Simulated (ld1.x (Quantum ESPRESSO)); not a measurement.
## Pseudopotential generation for At: TM semilocal, PBE, scalar-relativistic.

The input file (ld1.x (Quantum ESPRESSO) 7.5):

```
&input
   title='At', zed=85., rel=1, dft='PBE', iswitch=3,
   config='[Xe] 4f14 5d10 6s2 6p5 6d-2',
   nld=3, rlderiv=1.85, eminld=-3.0, emaxld=5.0, deld=0.02
 /
 &inputp
   pseudotype=1, tm=.true., lloc=2,
   nlcc=.false.,
   file_pseudopw='At.pp', file_wfcaegen='ae.wfc', file_wfcncgen='nc.wfc'
 /
3
6S  1  0   2.00   0.00  1.55  1.55  0.0
6P  2  1   5.00   0.00  1.70  1.70  0.0
6D  3  2  -2.00  -0.05  1.40  1.40  0.0
 &test
   configts(1)='6s2 6p5'
 /
```

Command:

```bash
ld1.x < At.in > At.out
```

Resulting log (shortened: banner, matrices, multipoles, cross overlaps and the repeated all-electron block are left out):

```
Program LD1 v.7.5
     --------------------------- All-electron run ----------------------------

     At
     scalar relativistic calculation

     atomic number is 85.00
     dft =PBE   lsd =0 sic =0 latt =0  beta=0.20 tr2=1.0E-14
     Exchange-correlation= PBE
                           (   1   4   3   4   0   0   0)
     mesh =1285 r(mesh) = 100.21809 a.u. xmin = -7.00 dx = 0.01250
     1 Ry =  13.60569312 eV, c = 137.03599908

     n l     nl                  e(Ry)          e(Ha)          e(eV)
     1 0     1S 1( 2.00)     -7051.8143     -3525.9072    -95944.8215
     2 0     2S 1( 2.00)     -1278.3993      -639.1996    -17393.5081
     2 1     2P 1( 6.00)     -1086.8586      -543.4293    -14787.4641
     3 0     3S 1( 2.00)      -311.9139      -155.9569     -4243.8047
     3 1     3P 1( 6.00)      -257.5942      -128.7971     -3504.7476
     4 0     4S 1( 2.00)       -73.4660       -36.7330      -999.5559
     4 1     4P 1( 6.00)       -55.6838       -27.8419      -757.6169
     3 2     3D 1(10.00)      -204.8386      -102.4193     -2786.9709
     5 0     5S 1( 2.00)       -13.7093        -6.8546      -186.5245
     5 1     5P 1( 6.00)        -8.5867        -4.2934      -116.8281
     4 2     4D 1(10.00)       -35.9179       -17.9590      -488.6882
     4 3     4F 1(14.00)       -14.2949        -7.1475      -194.4923
     5 2     5D 1(10.00)        -2.9123        -1.4561       -39.6237
     6 0     6S 1( 2.00)        -1.4240        -0.7120       -19.3740
     6 1     6P 1( 5.00)        -0.4900        -0.2450        -6.6669

     final scf error:  7.9E-16 reached in  26 iterations

     Etot =  -45735.860677 Ry,  -22867.930338 Ha, -622268.085087 eV

     Ekin =   52288.473810 Ry,   26144.236905 Ha,  711420.928535 eV
     Encl = -114639.010834 Ry,  -57319.505417 Ha,-1559743.201325 eV
     Eh   =   17436.947746 Ry,    8718.473873 Ha,  237241.760040 eV
     Exc  =    -822.271400 Ry,    -411.135700 Ha,  -11187.572337 eV

     normalization and overlap integrals

     s(1S/1S) =  1.000000  <r> =   0.0153  <r2> =    0.0003  r(max) =   0.0093
     s(2S/2S) =  1.000000  <r> =   0.0643  <r2> =    0.0049  r(max) =   0.0541
     s(2P/2P) =  1.000000  <r> =   0.0588  <r2> =    0.0042  r(max) =   0.0454
     s(3S/3S) =  1.000000  <r> =   0.1659  <r2> =    0.0315  r(max) =   0.1526
     s(3P/3P) =  1.000000  <r> =   0.1685  <r2> =    0.0329  r(max) =   0.1545
     s(4S/4S) =  1.000000  <r> =   0.3632  <r2> =    0.1488  r(max) =   0.3438
     s(4P/4P) =  1.000000  <r> =   0.3884  <r2> =    0.1713  r(max) =   0.3614
     s(3D/3D) =  1.000000  <r> =   0.1528  <r2> =    0.0273  r(max) =   0.1265
     s(5S/5S) =  1.000000  <r> =   0.7885  <r2> =    0.6956  r(max) =   0.7370
     s(5P/5P) =  1.000000  <r> =   0.8950  <r2> =    0.9011  r(max) =   0.8248
     s(4D/4D) =  1.000000  <r> =   0.4064  <r2> =    0.1903  r(max) =   0.3706
     s(4F/4F) =  1.000000  <r> =   0.4177  <r2> =    0.2071  r(max) =   0.3270
     s(5D/5D) =  1.000000  <r> =   1.1226  <r2> =    1.4476  r(max) =   0.9703
     s(6S/6S) =  1.000000  <r> =   1.9533  <r2> =    4.3023  r(max) =   1.7029
     s(6P/6P) =  1.000000  <r> =   2.6349  <r2> =    7.9908  r(max) =   2.1866

     ------------------------ End of All-electron run ------------------------

     --------------------- Generating NC pseudopotential ---------------------

      Generating local pot.: lloc=2, matching radius rcloc =   1.4000

      Wfc   6S  rcut= 1.541  Using Troullier-Martins method

      Wfc   6P  rcut= 1.703  Using Troullier-Martins method

     ------------------- End of pseudopotential generation -------------------

     Computing logarithmic derivative in   1.84710
     Computing logarithmic derivative in   1.84710
     Computing the partial wave expansion
     R is outside the sphere for l=    0 j= 0.00
     R is outside the sphere for l=    1 j= 0.00
       no projector for channel:   2

     ---------------------- Testing the pseudopotential ----------------------

     At
     scalar relativistic calculation

     atomic number is 85.00   valence charge is  7.00
     dft =PBE   lsd =0 sic =0 latt =0  beta=0.20 tr2=1.0E-14
     mesh =1285 r(mesh) = 100.21809 xmin = -7.00 dx = 0.01250

     n l     nl             e AE (Ry)        e PS (Ry)    De AE-PS (Ry)
     1 0     6S   1( 2.00)       -1.42396       -1.42396        0.00000
     2 1     6P   1( 5.00)       -0.49001       -0.49000       -0.00001

     eps = 3.9E-15  iter =  6

     Etot =  -45735.860677 Ry,  -22867.930338 Ha, -622268.085087 eV
     Etotps =   -22.204687 Ry,     -11.102343 Ha,    -302.110151 eV

     Ekin =       6.066235 Ry,       3.033118 Ha,      82.535337 eV
     Encl =   69782.715701 Ry,   34891.357850 Ha,  949442.215114 eV
     Ehrt =      18.125752 Ry,       9.062876 Ha,     246.613424 eV
     Ecxc =      -4.146439 Ry,      -2.073219 Ha,     -56.415175 eV
     Epseu=  -69824.965936 Ry,  -34912.482968 Ha, -950017.058850 eV

     ---------------------- End of pseudopotential test ----------------------
```

Generation and configuration tests took about 1.8 s on one core of a shared server CPU.

Transferability test of the new file with ld1.x, input:

```
&input
   title='At', zed=85., rel=1, dft='PBE', iswitch=2,
   config='[Xe] 4f14 5d10 6s2 6p5 6d-2'
 /
 &test
   file_pseudo='At.pp', nconf=8,
   configts(1)='6s2 6p5',
   configts(2)='6s2 6p4',
   configts(3)='6s2 6p3',
   configts(4)='6s2 6p2',
   configts(5)='6s2 6p4.5',
   configts(6)='6s2 6p5.3',
   configts(7)='6s1 6p5',
   configts(8)='6s2 6p1'
 /
```

```bash
ld1.x < At.test.in > At.test.out
```

Pseudopotential blocks of its output, shortened (energy terms left out):

```
     ---------------------- Testing the pseudopotential ----------------------

     n l     nl             e AE (Ry)        e PS (Ry)    De AE-PS (Ry)
     1 0     6S   1( 2.00)       -1.42396       -1.42396        0.00000
     2 1     6P   1( 5.00)       -0.49001       -0.49000       -0.00001

     eps = 6.0E-15  iter = 21

     Etot =  -45735.860677 Ry,  -22867.930338 Ha, -622268.085087 eV
     Etotps =   -22.204686 Ry,     -11.102343 Ha,    -302.110150 eV

     ---------------------- End of pseudopotential test ----------------------

          ---------------------- Testing the pseudopotential ----------------------

     n l     nl             e AE (Ry)        e PS (Ry)    De AE-PS (Ry)
     1 0     6S   1( 2.00)       -2.04817       -2.04782       -0.00035
     2 1     6P   1( 4.00)       -1.06332       -1.06315       -0.00017

     eps = 3.5E-15  iter = 21

     Etot =  -45735.090097 Ry,  -22867.545049 Ha, -622257.600817 eV
     Etotps =   -21.433843 Ry,     -10.716921 Ha,    -291.622288 eV
     dEtot_ae =       0.770580 Ry
     dEtot_ps =       0.770844 Ry,   Delta E=      -0.000264 Ry

     ---------------------- End of pseudopotential test ----------------------

          ---------------------- Testing the pseudopotential ----------------------

     n l     nl             e AE (Ry)        e PS (Ry)    De AE-PS (Ry)
     1 0     6S   1( 2.00)       -2.73701       -2.73692       -0.00009
     2 1     6P   1( 3.00)       -1.69580       -1.69602        0.00022

     eps = 2.5E-15  iter = 21

     Etot =  -45733.715499 Ry,  -22866.857750 Ha, -622238.898458 eV
     Etotps =   -20.058586 Ry,     -10.029293 Ha,    -272.910968 eV
     dEtot_ae =       2.145178 Ry
     dEtot_ps =       2.146100 Ry,   Delta E=      -0.000923 Ry

     ---------------------- End of pseudopotential test ----------------------

          ---------------------- Testing the pseudopotential ----------------------

     n l     nl             e AE (Ry)        e PS (Ry)    De AE-PS (Ry)
     1 0     6S   1( 2.00)       -3.47531       -3.47641        0.00110
     2 1     6P   1( 2.00)       -2.37418       -2.37539        0.00121

     eps = 5.4E-15  iter = 16

     Etot =  -45731.684975 Ry,  -22865.842487 Ha, -622211.271761 eV
     Etotps =   -18.026329 Ry,      -9.013164 Ha,    -245.260694 eV
     dEtot_ae =       4.175702 Ry
     dEtot_ps =       4.178358 Ry,   Delta E=      -0.002656 Ry

     ---------------------- End of pseudopotential test ----------------------

          ---------------------- Testing the pseudopotential ----------------------

     n l     nl             e AE (Ry)        e PS (Ry)    De AE-PS (Ry)
     1 0     6S   1( 2.00)       -1.72665       -1.72643       -0.00022
     2 1     6P   1( 4.50)       -0.76812       -0.76798       -0.00013

     eps = 4.6E-15  iter = 21

     Etot =  -45735.547077 Ry,  -22867.773539 Ha, -622263.818345 eV
     Etotps =   -21.890969 Ry,     -10.945484 Ha,    -297.841803 eV
     dEtot_ae =       0.313600 Ry
     dEtot_ps =       0.313718 Ry,   Delta E=      -0.000118 Ry

     ---------------------- End of pseudopotential test ----------------------

          ---------------------- Testing the pseudopotential ----------------------

     n l     nl             e AE (Ry)        e PS (Ry)    De AE-PS (Ry)
     1 0     6S   1( 2.00)       -1.25310       -1.25325        0.00016
     2 1     6P   1( 5.30)       -0.33280       -0.33288        0.00008

     eps = 5.9E-15  iter = 21

     Etot =  -45735.983842 Ry,  -22867.991921 Ha, -622269.760837 eV
     Etotps =   -22.327920 Ry,     -11.163960 Ha,    -303.786829 eV
     dEtot_ae =      -0.123165 Ry
     dEtot_ps =      -0.123234 Ry,   Delta E=       0.000068 Ry

     ---------------------- End of pseudopotential test ----------------------

          ---------------------- Testing the pseudopotential ----------------------

     n l     nl             e AE (Ry)        e PS (Ry)    De AE-PS (Ry)
     1 0     6S   1( 1.00)       -2.12156       -2.11559       -0.00598  !
     2 1     6P   1( 5.00)       -1.11603       -1.11514       -0.00088

     eps = 2.1E-15  iter = 24

     Etot =  -45734.094983 Ry,  -22867.047492 Ha, -622244.061601 eV
     Etotps =   -20.441003 Ry,     -10.220502 Ha,    -278.114020 eV
     dEtot_ae =       1.765694 Ry
     dEtot_ps =       1.763683 Ry,   Delta E=       0.002011 Ry

     ---------------------- End of pseudopotential test ----------------------

          ---------------------- Testing the pseudopotential ----------------------

     n l     nl             e AE (Ry)        e PS (Ry)    De AE-PS (Ry)
     1 0     6S   1( 2.00)       -4.25365       -4.25625        0.00260
     2 1     6P   1( 1.00)       -3.09022       -3.09152        0.00130

     eps = 1.3E-15  iter = 10

     Etot =  -45728.957083 Ry,  -22864.478542 Ha, -622174.156907 eV
     Etotps =   -15.295535 Ry,      -7.647768 Ha,    -208.106360 eV
     dEtot_ae =       6.903594 Ry
     dEtot_ps =       6.909151 Ry,   Delta E=      -0.005557 Ry

     ---------------------- End of pseudopotential test ----------------------
```
